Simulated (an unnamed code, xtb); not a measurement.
One start relaxed at several levels (xtb for GFN2-xTB, else the unnamed code in def2-TZVP; the unnamed code runs restricted): C2H7ClSi (intended: SMILES [SiH3]CCCl), H10 moved onto Si1.

```xyz
11

Si    -0.0370    -0.8007     1.0188
C      0.2381     0.0222    -0.6462
C     -0.2707     1.4629    -0.6660
Cl    -2.0549     1.5239    -0.6478
H      0.5153    -2.1629     0.9850
H      0.6407    -0.0240     2.0673
H     -1.4768    -0.8673     1.3095
H     -0.2667    -0.5714    -1.4374
H      1.3295     0.0199    -0.8506
H      1.3027    -0.5606     0.4634
H      0.0797     1.9579    -1.5961
```
Charge 0, spin multiplicity 1.

Bonds are judged by distance (1.2 times the sum of covalent radii, 1.32 for bridging hydrogen, 1.5 where pieces are held stiffly; atoms across a flat four-ring of two O, N, S or halogen bridges, and doubly bridged s-block atoms, are not joined).

| level | first stationary point | lowering from it (kcal/mol) | final structure | point group | C–C bonds (Å) | C–Cl bonds (Å) | C–H bonds (Å) | lowest mode (cm⁻¹) | rough cost (core-s, shared machine) |
|---|---|---|---|---|---|---|---|---|---|
| GFN2-xTB | very flat minimum (lowest mode 10 cm⁻¹; its symmetry is not resolved) | 0.0 | complex of C2H3Cl + H4Si (closest contact H···H 2.8 Å), C=CCl.[SiH4] | C1 | 1.318 | 1.721 | 1.076 to 1.079 | 10 | - |
| PBE | very flat minimum (lowest mode 18 cm⁻¹; its symmetry is not resolved) | 0.0 | separated C2H3Cl + H4Si (closest contact H···H 3.4 Å), C=CCl.[SiH4] | C1 | 1.331 | 1.734 | 1.090 to 1.091 | 18 | 500 |
| PBE0 | minimum of the loosely bound pieces | 0.0 | separated C2H3Cl + H4Si (closest contact H···H 3.4 Å), C=CCl.[SiH4] | C1 | ? | 1.721 | ? | 20 | 800 |

### Question
Estimate the withheld PBE0 entries.

### Answer

- PBE0, C–C bonds (Å): 1.320
- PBE0, C–H bonds (Å): 1.083

Distances between the pieces and their soft modes are only loosely converged.
GFN2-xTB: Another start of this set ends 22.6 kcal/mol lower at this level (the intended structure, SMILES [SiH3]CCCl; C1).
PBE: Another start of this set ends 38.0 kcal/mol lower at this level (C[SiH2]CCl; C1).
PBE0: Another start of this set ends 41.3 kcal/mol lower at this level (C[SiH2]CCl; C1).
